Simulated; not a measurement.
Born–Oppenheimer molecular dynamics of CH$_{7}$BClN (11 atoms, charge 0, multiplicity 1). It starts at the highest image of a converged band. Of that band: Beside the main top the profile has a ripple of under 15 meV (maxima at images 2, 4), which may be a very shallow well or noise. Neighbouring images differ by up to 2.0 eV, so the band resolves the path poorly. A vibrational analysis at the climbing image gives one clearly imaginary mode, 1362i cm⁻¹: a first-order saddle point.

Computed with an electronic-structure code, RKS PBE0-D4/6-31G*.

```yaml
ensemble: NVE (velocity Verlet)
time_step: 0.5 fs
steps_asked: 184
starting_velocities_drawn_for: 300 K
seed: 5227
```

First frame:

```xyz
11
Properties=species:S:1:pos:R:3
B 0.026 0.347 0.424
H 0.502 0.075 1.700
Cl 0.848 -0.870 -0.639
H -1.156 0.238 0.575
N 0.508 1.803 0.312
H 1.412 1.896 -0.137
C -0.431 2.853 -0.039
H 0.033 3.837 0.082
H -0.792 2.757 -1.073
H -1.296 2.803 0.627
H 0.660 1.007 1.484
```

(1) What does the run give?

(2) What happens to the structure?

(3) How do temperature and energy run in time?

Results:

(1) All steps were run.

| Item | Value |
| --- | --- |
| steps done | 184 |
| time covered | 92 fs |
| mean temperature over the second half | 1375 K |
| spread of the potential energy over the second half | 10.8 meV per atom |
| mean potential energy of the second half above the start | -113.6 meV per atom |

The conserved energy stayed within 0.24 meV per atom of its start (net change 0.091 meV per atom), so the integration is sound. The kinetic energy rose, since the run started high on the potential surface and went downhill. It ends in pieces (CH5BClN + H2), so much of that is their flight and rotation, not heat. A run of 0.092 ps of so small a system gives no equilibrium averages. The orbitals stay closed-shell, which can raise the energy where a bond breaks towards radicals; this wasn't checked here.

(2) Between its relaxed ends the band would form H2–H11 and break B1–H2, N5–H11. These pairs go: H2–H11 0.97 → 0.76 Å, B1–H2 1.39 → 9.95 Å, N5–H11 1.42 → 10.01 Å. In the last frame they stand as after the step (other bonds may differ from the relaxed reactants and products). Also parted: B1–H11 1.40 → 9.44 Å. It ends as CH5BClN + H2. Pairs count as bonded within 1.25 times the sum of covalent radii (0.12 Å more for H–H). Another seed would give other details.

(3) 
```tsv
time (fs)	T (K)	potential energy less start (eV)	conserved less start (meV/atom)
0.0	300	0.000	0.00
4.5	197	0.121	0.10
9.0	245	0.065	0.11
13.5	407	-0.122	0.18
18.0	898	-0.694	0.10
22.5	1244	-1.097	0.06
27.0	1384	-1.261	0.06
31.5	1487	-1.381	0.06
36.0	1442	-1.327	0.13
40.5	1529	-1.428	0.17
45.0	1597	-1.508	0.13
49.5	1483	-1.374	0.14
54.0	1468	-1.358	0.10
58.5	1486	-1.378	0.11
63.0	1441	-1.326	0.13
67.5	1397	-1.275	0.14
72.0	1300	-1.161	0.19
76.5	1187	-1.030	0.24
81.0	1321	-1.186	0.14
85.5	1297	-1.159	0.09
90.0	1251	-1.105	0.13
```

Run time: 10 min on 1 thread of Arm Neoverse V1 (shared host), peak memory 0.18 GiB.
